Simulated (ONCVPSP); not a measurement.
# Before and after: ONCV potential for actinium

Ac (Z = 89), optimised norm-conserving Vanderbilt (ONCV), made with ONCVPSP 4.0.1 (PBE, scalar-relativistic). Core [Xe] 4f14, reference 5d10 6s2 6p6 6d1 7s2. Waves: 6s+7s: rc 2.75 bohr, ncon 4, nbas 8, qcut 4.1 1/bohr, 3 projectors, debl 1.3 Ha; 6p: rc 3.00 bohr, ncon 4, nbas 7, qcut 5.8 1/bohr, 1 projector; 5d+6d: rc 1.65 bohr, ncon 5, nbas 9, qcut 9.5 1/bohr, 2 projectors; f scattering state at 0.21 Ha: rc 3.15 bohr, ncon 3, nbas 7, qcut 3.8 1/bohr, 2 projectors, debl 3.3 Ha. Local part: polynomial inside 1.65 bohr (lpopt 1, dvloc0 0 Ha). Core correction: Teter function, fcfact 5, rcfact 1.2.

In the f channel the program set the typed energies aside and used 0.001, 3.301 Ha.

All-electron outer shells of the reference configuration (PBE, scalar-relativistic, ld1.x):

```tsv
shell	level (eV)	outermost node (bohr)	outermost maximum (bohr)
5p	-175.13	0.43	0.75
5d	-80.13	0.45	0.86
6s	-40.59	0.84	1.45
6p	-20.12	0.95	1.75
7s	-3.94	1.90	3.76
6d	-2.25	1.17	2.65
```

Change: local potential polynomial inside 1.65 bohr (lpopt 1, dvloc0 6.5 Ha).

Cutoffs: the cutoffs (Ha) at which the residual kinetic energy of the hardest occupied pseudo-wave falls to 1 and 0.1 mHa per electron; they do not see the model core or the augmentation charge, which bear on the density cutoff. Errors are all-electron minus pseudo energies relative to the spin-unpolarised reference configuration.

**Question.** Predict the effect on cutoff, ghosts and configuration errors.

**Answer.** The potential gets neither clearly harder nor softer (35 Ha and 40 Ha → 35 Ha and 40 Ha); the errors of the 3 common tests hardly move; neither file shows a bound ghost.

| quantity | base | changed |
| --- | --- | --- |
| cutoff, loose | 35 Ha | 35 Ha |
| cutoff, tight | 40 Ha | 40 Ha |
| bound ghosts | none | none |
| GHOST(+) flags under 300 eV | s at 91.5 eV, f at 95.5 eV | s at 152.0 eV |
| tests with a reliable result | 3 of 4 | 3 of 4 |
| error for 5d10 6s2 6p6 6d1 7s1, meV [ΔE 6.26 eV] | -2.4 | -2.5 |
| error for 5d10 6s2 6p6 6d1 7s0, meV [ΔE 17.51 eV] | -8.7 | -9.0 |
| error for 5d10 6s2 6p6 6d2 7s0, meV [ΔE 7.56 eV] | -11 | -11 |
| s: phases at 2.80 bohr within 0.05 rad from the reference energy up to (Ha; the scan ends near 5) | 3.3 | 3.8 |
| p: phases at 3.04 bohr within 0.05 rad from the reference energy up to (Ha; the scan ends near 5) | 0.0 | 0.1 |
| d: phases at 1.67 bohr within 0.05 rad from the reference energy up to (Ha; the scan ends near 5) | to the end of the scan | to the end of the scan |
| f: phases at 3.19 bohr within 0.05 rad from the reference energy up to (Ha; the scan ends near 5) | 0.1 | 0.1 |
| rms error of d²Exc/dni dnj with the model core, mHa | 2.17 | 2.17 |

Cost: two timed runs behind this took 6.6 s of wall time each, on one thread (processor not recorded).
